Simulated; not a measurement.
Consider the redistribution: `CO[SiH](F)O[SiH3]` + `C=[CH][Al]([OH])[OH]` → `C=C[SiH](F)O[SiH3]` + `C[O][Al]([OH])[OH]`.

Program: an electronic-structure code. Geometries: PBE0-D4/def2-TZVP. ΔE: electronic, gas phase. CCSD(T)/CBS is the MP2 limit (def2-TZVPP, def2-QZVPP) plus CCSD(T) − MP2 in def2-TZVPP, frozen cores. Functionals use def2-TZVPP. B3LYP here is the variant with VWN-RPA as its local correlation; programs differ in this. Each species was taken in one conformer, which may not be the lowest.

`CO[SiH](F)O[SiH3]`:

Z-matrix (Å, degrees):
```
C
O 1 1.412
H 1 1.090 2 108.1
H 1 1.094 2 111.1 3 119.3
H 1 1.095 2 111.4 3 -119.1
Si 2 1.621 1 125.6 3 175.7
O 6 1.608 2 107.9 1 175.4
F 6 1.592 2 109.3 1 56.3
H 6 1.472 2 112.8 1 -62.2
Si 7 1.644 6 144.6 2 -22.3
H 10 1.482 7 107.5 6 -167.0
H 10 1.484 7 109.8 6 73.6
H 10 1.484 7 110.3 6 -47.3
```

`C=[CH][Al]([OH])[OH]`:

Z-matrix (Å, degrees):
```
C
C 1 1.334
H 1 1.088 2 122.3
H 1 1.088 2 122.8 3 180.0
Al 2 1.931 1 122.8 3 -0.1
H 2 1.090 1 116.7 3 -179.9
O 5 1.692 2 118.6 1 -178.3
O 5 1.696 2 123.5 1 1.6
H 7 0.956 5 122.8 2 179.9
H 8 0.954 5 125.1 2 0.1
```

`C=C[SiH](F)O[SiH3]`:

```xyz
13

C    -0.498   -2.159   -0.806
C     0.556   -1.913   -0.033
Si    0.933   -0.236    0.627
F     2.412    0.181    0.192
O    -0.123    0.823    0.002
Si   -0.732    2.343   -0.005
H    -1.184   -1.368   -1.096
H    -0.720   -3.153   -1.184
H     1.213   -2.741    0.230
H     0.912   -0.162    2.106
H    -0.700    2.913    1.367
H    -2.135    2.272   -0.483
H     0.065    3.200   -0.917
```

`C[O][Al]([OH])[OH]`:

Z-matrix (Å, degrees):
```
C
O 1 1.399
H 1 1.095 2 110.0
H 1 1.096 2 112.5 3 -120.6
H 1 1.095 2 110.0 3 118.7
Al 2 1.678 1 134.3 3 120.6
O 6 1.689 2 119.4 1 -0.0
O 6 1.689 2 120.5 1 180.0
H 7 0.955 6 122.5 2 -180.0
H 8 0.955 6 122.3 2 -0.0
```

**Question.** Is it downhill or uphill in electronic energy at CCSD(T)/CBS, and by how much? (Estimate.)

**Answer.** Computed: Downhill: ΔE = -9.0 kJ/mol.

**Question.** What do these levels give: PBE-D4, PBE0-D4, B3LYP-D4, B2PLYP, PBE, PBE0, MP2/def2-TZVPP, CCSD(T)/def2-TZVPP, HF/def2-QZVPP, SCS-MP2/def2-QZVPP, HF/CBS(def2), MP2/CBS(def2)? (Estimate.)

**Answer.** Computed: PBE-D4 -10.7, PBE0-D4 -10.2, B3LYP-D4 -10.9, B2PLYP -10.2, PBE -10.2, PBE0 -9.8, MP2/def2-TZVPP -11.0, CCSD(T)/def2-TZVPP -9.1, HF/def2-QZVPP -5.9, SCS-MP2/def2-QZVPP -10.7, HF/CBS(def2) -5.9, MP2/CBS(def2) -10.8 kJ/mol.

Largest T1 diagnostic among the species: 0.013.

Wall-clock times of runs on species here (10 to 13 atoms): PBE0-D4/def2-TZVPP single point (4 runs), 2.5 to 8 s each on 2 to 4 threads, plus one NVIDIA H100 GPU for 2 of the runs; B3LYP-D4/def2-TZVPP single point (4 runs), 3.9 to 8.5 s each on 2 to 4 threads, plus one NVIDIA H100 GPU for 2 of the runs; PBE0-D4/def2-TZVP relaxation (4 runs), 22 to 97 s each on 2 to 4 threads, plus one NVIDIA H100 GPU for 2 of the runs; PBE0-D4/def2-TZVP vibrational analysis (2 runs), 77 s to 1.9 min each on 2 to 4 threads, plus one NVIDIA H100 GPU for one of the runs. They ran on AMD EPYC 7R13 or Arm Neoverse V1 (where recorded). Some hosts and some GPUs were shared with other jobs. The program was a development build.
